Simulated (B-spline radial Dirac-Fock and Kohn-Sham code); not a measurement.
**Scattering functions of Pa⁷¹⁺**

System: Pa⁷¹⁺, configuration [Ar] 3d2.

Calculated with a radial finite-basis atomic code, using Dirac-Fock orbitals of the configuration average with a finite nucleus. f₀ is the Fourier transform of the spherical electron density, S the Waller-Hartree incoherent function, and s = sin θ/λ. The electron scattering factor follows from the Mott-Bethe formula f_e = 0.023934 Å⁻¹·(Z − f₀)/s².

```tsv
s (Å⁻¹)	f₀	S	f_e (Å)
0	20.000	0.000	–
0.05	19.995	0.005	679.771
0.1	19.981	0.020	169.977
0.15	19.957	0.044	75.570
0.2	19.924	0.078	42.528
0.25	19.882	0.122	27.234
0.3	19.830	0.175	18.926
0.35	19.770	0.237	13.917
0.4	19.700	0.308	10.666
0.45	19.621	0.388	8.436
0.5	19.534	0.477	6.842
0.6	19.334	0.679	4.765
0.7	19.102	0.912	3.512
0.8	18.840	1.172	2.699
0.9	18.549	1.457	2.141
1	18.232	1.765	1.742
1.1	17.892	2.091	1.446
1.2	17.530	2.433	1.221
1.4	16.755	3.151	0.907
1.6	15.928	3.897	0.702
1.8	15.070	4.650	0.561
2	14.202	5.394	0.460
2.5	12.101	7.147	0.302
3	10.255	8.679	0.215
3.5	8.764	9.975	0.161
4	7.630	11.058	0.125
5	6.186	12.724	0.081
6	5.329	13.957	0.057
```

f₀ starts at the number of electrons, 20, and has fallen to half at s ≈ 3.09 Å⁻¹. The sum of ⟨r²⟩ over the electrons is 0.2574 bohr². For an ion f_e diverges as s goes to zero, because of the net charge.
